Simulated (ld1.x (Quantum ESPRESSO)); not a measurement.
# Pseudopotential generation for Po (Z = 84): TM semilocal, PBEsol, non-relativistic.

ld1.x (Quantum ESPRESSO) 7.5 input, shortened:

```
&input
   title='Po', zed=84., rel=0, dft='PBESOL', iswitch=3,
   config='[Xe] 4f14 5d10 6s2 6p3'
 /
 &inputp
   pseudotype=1, tm=.true., lloc=2,
   nlcc=.true., rcore=0.96
 /
3
6S  1  0   2.00   0.00  1.75  1.75  0.0
6P  2  1   3.00   0.00  2.45  2.45  0.0
5D  3  2  10.00   0.00  1.10  1.10  0.0
 &test
   configts(1)='5d10 6s2 6p3'
 /
```

- Cutoffs needed: 100 Ry and 160 Ry (the cutoffs (Ry, on a coarse ladder) from which the occupation-weighted sum of valence levels, in a spherical-Bessel basis at the reference potential, stays within 10 and 1 mRy of its value at 400 Ry)
- Ghost test: no extra level below or beside the all-electron valence levels (s, p, d tested); the semilocal form is local in each channel, so this says nothing of the separable form that plane-wave codes build from it (spherical-Bessel basis up to 400 Ry, 20 bohr box)
- Largest excitation error: -283 meV (all-electron minus pseudo) for 5d9 6s2 6p5, out of 7 test configurations

Cost: the calculation behind this took 0.96 s on one thread (processor not recorded).
